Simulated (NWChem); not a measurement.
```csv
,SMILES,formula,geometry optimised at
A,N[SiH](N)O,SiN2H6O,PBE0/def2-SVP
B,[OH][SnH2][Cl],SnH3OCl,PBE0/def2-SVP
C,O[Si](O)(Cl)Cl,SiH2O2Cl2,PBE0/def2-SVP
D,FB(Cl)[SeH],BHSeClF,PBE0/def2-SVP
```

Q: Rank by vertical ionisation energy (ΔSCF), lowest first, as NWChem gives it at PBE0/def2-SVPD; def2 core potentials past Kr. Flexible species stand in one conformer each, which need not be the lowest.

A: A (9.57 eV), D (10.18 eV), B (10.90 eV), C (11.49 eV)
